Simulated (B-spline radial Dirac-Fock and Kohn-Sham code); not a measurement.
**Atomic SCF run for Sg**

ΔSCF core binding energies without Breit or QED terms, calculated with a radial atomic solver. Keys: rel is the Hamiltonian (dirac, or spin-free x2c and nr, where L3 and M5 stand for the whole 2p and 3d shells), method is hf or an exchange,correlation pair (spin-unpolarised, also for the hole states), nuc the nuclear model, radius_factor scales its radius, rmax is the box in bohr, h the logarithmic mesh step, order the B-spline order, points the quadrature points per cell, c_factor scales the speed of light, and damp, ndamp, maxit and tol steer the iteration. The run stops when the commutator error falls below 10·tol·max(1, Z/10), or the numerical noise floor, and the energy has settled to about 1e-8 Ha; the virial ratio is −V/T.

Input (task.json):

```json
{"items": [{"Z": 106, "q": 0, "cfg": [[1, 0, 2], [2, 0, 2], [2, 1, 6], [3, 0, 2], [3, 1, 6], [3, 2, 10], [4, 0, 2], [4, 1, 6], [4, 2, 10], [4, 3, 14], [5, 0, 2], [5, 1, 6], [5, 2, 10], [5, 3, 14], [6, 0, 2], [6, 1, 6], [6, 2, 4], [7, 0, 2]], "A": 269, "rrms": 5.9666, "do": "settings", "holes": ["K", "L3", "M5"],
  "settings": [{"rel": "dirac", "method": "hf", "nuc": "fermi", "radius_factor": 1.0, "rmax": 45.0, "h": 0.3, "order": 8, "points": 10, "c_factor": 2.0, "maxit": 60, "damp": 0.5, "ndamp": 3, "tol": 1e-08}]}]}
```

Command: `python xray2_run.py task.json out`

Ground-state iterations:

```
iter   energy (Ha)        error
   1   -36823.71060477  4.86e+00
   2   -36824.32985783  3.09e-01
   3   -36825.79001168  3.17e-02
   4   -36825.79387371  8.64e-03
   5   -36825.79441368  2.54e-03
   6   -36825.79444766  2.93e-04
   7   -36825.79445058  7.51e-05
   8   -36825.79445074  4.21e-05
   9   -36825.79445078  6.91e-06
  10   -36825.79445078  1.88e-06
  11   -36825.79445078  1.54e-07
```

The ground state converged in 11 iterations, with total energy -36825.79445 Ha, virial ratio 1.95011 and highest orbital energy -6.05 eV. ΔSCF binding energies: K (1s) 141114.4 eV, L3 (2p3/2) 23753.2 eV, M5 (3d5/2) 5444.5 eV.
